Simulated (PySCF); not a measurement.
# Finite-field polarisability of Cr⁺ (chromium, charge +1)

[Ar] 3d5, high-spin 6S determinant. Computed with PySCF 2.14 in x2c-TZVPPall with one added diffuse shell each of s, p, d, f type (7s6p5d3f1g, 80 functions), with scalar relativity by spin-free X2C-1e. Frozen: [Ar]. Energy changes in a uniform field (μhartree):

| axis | F (au) | HF | MP2 | CCSD | CCSD(T) |
| --- | --- | --- | --- | --- | --- |
| x | 0.0046 | -99.438 | -116.293 | -117.897 | -120.678 |
| x | 0.0092 | -398.647 | -466.650 | -473.361 | -484.639 |

(1) Derive α along x at CCSD(T) from the two fields.

(2) And the mean polarisability at each level?

## Answers

(1) With ΔE = −αF²/2 − γF⁴/24, α = −(16 ΔE(F) − ΔE(2F))/(6F²) = 11.39 bohr³.

(2) HF 9.392, MP2 10.98, CCSD 11.13, CCSD(T) 11.39 bohr³.
